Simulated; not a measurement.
Q: Coulomb parameter of the 3d shell of the zinc ion Zn3+ in the model configuration [Ar] 3d8 4p1, as a second difference U = [E(n + 0.25) + E(n - 0.25) - 2 E(n)] / (0.25)^2 with all orbitals relaxed. "Bare": the charge of the atom changes with n. "Screened": the 4p shell takes up the change at fixed total charge, which measures U(3d,3d) + U(4p,4p) - 2 U(3d,4p). All-electron calculation, Dirac Kohn-Sham, PBE, spin-unpolarised, spherical densities, finite nucleus; open shells are shared between the two j in proportion to 2j + 1; Fermi nuclear charge, rms radius 3.9283 fm. Program: a radial shooting solver on a logarithmic mesh with Libxc functionals. Estimate both.

A: U(bare) = 22.385 eV, U(screened by 4p) = 7.230 eV.

Cost: 5 timed runs behind this took 0.13 to 0.14 s of wall time each (median 0.14 s), on one thread (processor not recorded).
